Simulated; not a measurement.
The same group exchange along the group B, Al, Ga, In.

Gas-phase electronic energies from the program, PBE0-D4/def2-TZVP geometries. CBS: MP2 limit from def2 TZ/QZ plus the TZ coupled-cluster correction, frozen cores. Functionals use def2-TZVPP. def2 core potentials past Kr. For Ga, In outer-core shells are correlated without core-valence functions, which leaves a few kJ/mol of doubt a bond. Scalar relativity is left out up to krypton. One conformer a species, not always the lowest.

```tsv
reaction	LDA (SPW92) (kcal/mol)
`[SiH3]OB(Cl)Cl` + `CSCN` → `CSB(Cl)Cl` + `NCO[SiH3]`	16.7
`[SiH3][O][Al]([Cl])[Cl]` + `CSCN` → `C[S][Al]([Cl])[Cl]` + `NCO[SiH3]`	14.6
`[SiH3][O][Ga]([Cl])[Cl]` + `CSCN` → `C[S][Ga]([Cl])[Cl]` + `NCO[SiH3]`	-2.3
`[SiH3][O][In]([Cl])[Cl]` + `CSCN` → `C[S][In]([Cl])[Cl]` + `NCO[SiH3]`	-9.5
```

Q: Give the CCSD(T)/CBS values in the same order. (An estimate is asked.)

A: Computed: 19.2, 18.3, 0.8, -5.2 kcal/mol.

Largest T1 diagnostic: 0.014, for `[SiH3][O][In]([Cl])[Cl]`.

Wall-clock times of runs on species here: CCSD(T)/def2-TZVPP single point (10 runs), 2.5 s to 7.8 min each. They ran on 2 to 4 threads of various AMD EPYC and Arm Neoverse processors, plus one NVIDIA H100 GPU for one of the runs. Shared hosts and GPUs; development build.
